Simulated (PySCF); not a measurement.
C4H5BO2, SMILES C#CB(O)OC=C. Atoms are numbered in the order given.

```xyz
12

C     -0.3947     3.1543     0.0000
C     -0.1677     1.9560     0.0000
B      0.1879     0.4550     0.0000
O      1.4884     0.0383     0.0000
O     -0.8473    -0.4384     0.0000
C     -0.8322    -1.8063     0.0000
C      0.2270    -2.6229     0.0000
H     -0.6117     4.2066     0.0000
H      2.1052     0.7846     0.0000
H     -1.8558    -2.1904     0.0000
H      1.2545    -2.2622     0.0000
H      0.0454    -3.6992     0.0000
```
Charge 0, spin multiplicity 1.

Coordinates come from a TPSSh-D3(BJ)/def2-SVP optimisation. This is a generated structure with no PubChem entry under its InChIKey; it may be hypothetical. One conformer was computed; it need not be the lowest.

Computed with PBE/def2-TZVP (PySCF).

Atomic charges (e):

```json
[
 {"atom": "C1", "IAO": "…", "meta-Löwdin": "-0.16", "Mulliken": "-0.27", "Löwdin": "-0.05"},
 {"atom": "C2", "IAO": "…", "meta-Löwdin": "-0.13", "Mulliken": "-0.03", "Löwdin": "0.00"},
 {"atom": "B3", "IAO": "…", "meta-Löwdin": "0.38", "Mulliken": "0.27", "Löwdin": "-0.86"},
 {"atom": "O4", "IAO": "…", "meta-Löwdin": "-0.48", "Mulliken": "-0.36", "Löwdin": "0.23"},
 {"atom": "O5", "IAO": "-0.32", "meta-Löwdin": "-0.30", "Mulliken": "-0.21", "Löwdin": "0.44"},
 {"atom": "C6", "IAO": "0.05", "meta-Löwdin": "0.08", "Mulliken": "0.01", "Löwdin": "-0.26"},
 {"atom": "C7", "IAO": "-0.39", "meta-Löwdin": "-0.33", "Mulliken": "-0.28", "Löwdin": "-0.23"},
 {"atom": "H8", "IAO": "0.21", "meta-Löwdin": "0.18", "Mulliken": "0.17", "Löwdin": "0.13"},
 {"atom": "H9", "IAO": "0.38", "meta-Löwdin": "0.36", "Mulliken": "0.32", "Löwdin": "0.22"},
 {"atom": "H10", "IAO": "0.16", "meta-Löwdin": "0.13", "Mulliken": "0.11", "Löwdin": "0.14"},
 {"atom": "H11", "IAO": "…", "meta-Löwdin": "0.14", "Mulliken": "0.15", "Löwdin": "0.13"},
 {"atom": "H12", "IAO": "…", "meta-Löwdin": "0.13", "Mulliken": "0.12", "Löwdin": "0.13"}
]
```

Question: Fill in the missing entries. (Estimate from the structure and the level; the computed values follow.)

Answer: 
- C1, IAO: -0.19
- C2, IAO: -0.16
- B3, IAO: 0.45
- O4, IAO: -0.52
- H11, IAO: 0.17
- H12, IAO: 0.16

Computed Mayer and Wiberg (Löwdin basis) orders of the bonds:
```json
[
 {"bond": "C1–C2", "Mayer": "2.79", "Wiberg": "2.88"},
 {"bond": "C2–B3", "Mayer": "1.09", "Wiberg": "1.19"},
 {"bond": "B3–O4", "Mayer": "1.32", "Wiberg": "1.96"},
 {"bond": "B3–O5", "Mayer": "1.22", "Wiberg": "1.75"},
 {"bond": "O5–C6", "Mayer": "1.06", "Wiberg": "1.50"},
 {"bond": "C6–C7", "Mayer": "1.89", "Wiberg": "2.18"},
 {"bond": "C1–H8", "Mayer": "0.99", "Wiberg": "0.92"},
 {"bond": "O4–H9", "Mayer": "0.87", "Wiberg": "0.93"},
 {"bond": "C6–H10", "Mayer": "0.97", "Wiberg": "0.85"},
 {"bond": "C7–H11", "Mayer": "0.94", "Wiberg": "0.88"},
 {"bond": "C7–H12", "Mayer": "0.94", "Wiberg": "0.88"}
]
```
